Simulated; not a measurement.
The gradient vanishes at this geometry of S(SiH3)2.

```xyz
9

S     -0.0105     0.0000    -1.4549
Si     1.6207     0.0000    -0.0680
H      1.0875     0.0000     1.3197
H      2.4544    -1.2092    -0.2770
H      2.4544     1.2092    -0.2770
Si    -1.6123     0.0000    -0.0405
H     -2.8583     0.0000    -0.8453
H     -1.5681    -1.2079     0.8216
H     -1.5681     1.2079     0.8216
```
Charge 0, spin multiplicity 1.

Q: Is this stationary point a minimum or a saddle point for PBE0/def2-TZVP, restricted? Give the evidence from the Hessian.

A: First-order saddle, 75i cm⁻¹. Vibrational wavenumbers (cm⁻¹): 75i, 135, 137, 492, 521, 611 (the lowest ones). The lowest imaginary mode moves mainly H4, H5, H3. Stepping along it and relaxing lowers the energy by 0.42 kcal/mol: the bonds are kept, in a shape that is bent, 99° (that point against this one: another conformation, H–Si–S–Si torsions 59/60/61/62/179° against 0/61/120/180°), and the point group is then C2v (minimum).
